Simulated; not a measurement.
A set of 12 reactions (substitution), with CCSD(T)/CBS values in kJ/mol:

```csv
reaction,ΔE
`CC(F)S[SiH3]` + `CO[SiH](N)F` → `CN[SiH](F)OC` + `FCS[SiH3]`,56.8
`OC(F)[SiH3]` + H₂Te → `FC([SiH3])[TeH]` + H₂O,-30.5
`N=CCC=N` + HI → `N=CI` + `CC=N`,17.1
`[F][Zn][CH2][SeH]` + H₂S → `[F][Zn][CH2]S` + H₂Se,13.0
`CC[SiH](O)O` + `OC[SiH2]F` → `COC[SiH2]F` + `C[SiH](O)O`,34.0
`CCCCOC` + HBr → `CCCBr` + `COC`,18.3
`OC([SiH3])Cl` + HI → `[SiH3]C(Cl)I` + H₂O,-40.3
`OCOC[SiH3]` + `[SiH3][SeH]` → `[SiH3]C[Se][SiH3]` + `OCO`,-57.6
`OC[SiH](F)CF` + `N[SiH2]S` → `OCN[SiH2]S` + `FC[SiH2]F`,24.8
`C[SiH](S)Cl` + `N[SiH2]CCl` → `CN[SiH2]CCl` + `S[SiH2]Cl`,93.6
`NC#C[O][GeH3]` + H–F → `NC#CF` + `[OH][GeH3]`,61.5
`CC#C[SiH3]` + `C#CS` → `C#CSC` + `C#C[SiH3]`,22.7
```

Calculated with an electronic-structure code (gas phase, PBE0-D4/def2-TZVP geometries, no zero-point term in ΔE). CBS: MP2 limit from def2 TZ/QZ plus the TZ coupled-cluster correction, frozen cores. This one scheme is used for every species. DFT in def2-TZVPP. B3LYP here is the variant with VWN-RPA as its local correlation; programs differ in this. Elements past krypton have def2 core potentials. For Br, Ge, I, Se, Te outer-core shells are correlated without core-valence functions, which leaves a few kJ/mol of doubt a bond. Scalar relativity is left out up to krypton. Each species was taken in one conformer, which may not be the lowest.

**Question.** Give the mean, mean absolute and largest difference (level minus CCSD(T)/CBS, kJ/mol) for: PBE-D4, PBE0-D4, B3LYP-D4, ωB97M-V, B2PLYP, r2SCAN, PBE0, B3LYP, HF/def2-TZVPP, SCS-MP2/def2-TZVPP, CCSD/def2-TZVPP, MP2/def2-QZVPP, MP2/CBS(def2), CCSD/CBS(def2). (Estimate.)

**Answer.** The calculation gave: 
| level | mean | mean absolute | largest |
| --- | --- | --- | --- |
| PBE-D4 | -0.1 | 6.3 | 16.3 |
| PBE0-D4 | 1.9 | 4.9 | 16.5 |
| B3LYP-D4 | 0.6 | 6.7 | 18.0 |
| ωB97M-V | 3.2 | 5.6 | 19.1 |
| B2PLYP | 1.5 | 5.9 | 17.0 |
| r2SCAN | 2.5 | 6.9 | 21.5 |
| PBE0 | 2.6 | 6.6 | 21.3 |
| B3LYP | 2.1 | 9.9 | 27.3 |
| HF/def2-TZVPP | 5.7 | 12.9 | 40.2 |
| SCS-MP2/def2-TZVPP | 0.1 | 2.9 | 8.2 |
| CCSD/def2-TZVPP | 3.1 | 5.7 | 16.4 |
| MP2/def2-QZVPP | -1.3 | 4.2 | -10.6 |
| MP2/CBS(def2) | -2.0 | 5.5 | -15.1 |
| CCSD/CBS(def2) | 1.2 | 1.8 | 4.6 |

The largest T1 diagnostic in the set is 0.016, for `[F][Zn][CH2]S` (customary mark 0.02).

CCSD(T)/CBS is a level of theory with its own doubt, and the functionals carry their triple-zeta basis error, so these figures describe this set and don't rank the functionals.

Wall times of runs on species here (2 to 18 atoms): PBE-D4/def2-TZVPP single point (46 runs), 0.2 to 3.9 s each on 2 to 4 threads, plus one NVIDIA H100 GPU for 2 of the runs; CCSD(T)/def2-QZVPP single point (10 runs), 0.75 s to 2.2 min each on 2 to 4 threads, plus one NVIDIA H100 GPU for one of the runs; MP2/def2-QZVPP single point (34 runs), 3.7 to 45 s each on 2 to 4 threads, plus one NVIDIA H100 GPU for 2 of the runs; PBE0-D4/def2-TZVP vibrational analysis (34 runs), 0.8 s to 4.3 min each on 2 to 4 threads. They ran on various AMD EPYC, Arm Neoverse and Intel Xeon processors (where recorded). Some hosts and some GPUs were shared, so the times are rough. The program was a development build.
